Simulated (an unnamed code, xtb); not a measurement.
One start, two levels: MnO2Cl3, start shape: trigonal bipyramidal, trans O/O.

```xyz
6

Mn     0.0000     0.0000     0.0000
O      0.5886     1.2476     1.3132
O     -0.5886    -1.2476    -1.3132
Cl    -0.1313     1.8303    -1.6800
Cl    -1.9803    -0.5439     1.4043
Cl     2.1116    -1.2863     0.2757
```
Charge 0, spin multiplicity 1.

With GFN2-xTB in xtb the first stationary point (minimum) lies 118.6 kcal/mol below the start; the intended bonds are there, in a shape that is trigonal bipyramidal, trans O/O; point group D3h.

Problem. What does PBE0-D3(BJ)/def2-TZVP, restricted (unnamed code) give from the same start?

Solution. The same connectivity: the first stationary point (saddle of order 2, 210i, 209i cm⁻¹; D3h, trigonal bipyramidal, trans O/O) lies 117.9 kcal/mol below the start; after following the imaginary mode down by a further 3.95 kcal/mol, the intended bonds are there, in a shape that is five-coordinate with largest angles of 148° and 133°; point group C2v.
Bond lengths (Å): Mn1–O2 1.581, Mn1–O3 1.581, Mn1–Cl4 2.180, Mn1–Cl5 2.061, Mn1–Cl6 2.180; angles (°): O2–Mn1–O3 148.3, O2–Mn1–Cl4 83.8, O2–Mn1–Cl5 105.8, O2–Mn1–Cl6 83.8, O3–Mn1–Cl4 83.8, O3–Mn1–Cl5 105.8, O3–Mn1–Cl6 83.8, Cl4–Mn1–Cl5 113.4, Cl4–Mn1–Cl6 133.1, Cl5–Mn1–Cl6 113.4. PBE0-D3(BJ): Another start of this set ends 31.7 kcal/mol lower at this level (five-coordinate with largest angles of 132° and 132°, with a short O···O contact of 1.33 Å; Cs). Bonds are judged by distance (1.2 times the sum of covalent radii, 1.32 for bridging hydrogen, 1.5 where pieces are held stiffly; atoms across a flat four-ring of two O, N, S or halogen bridges, and doubly bridged s-block atoms, are not joined).
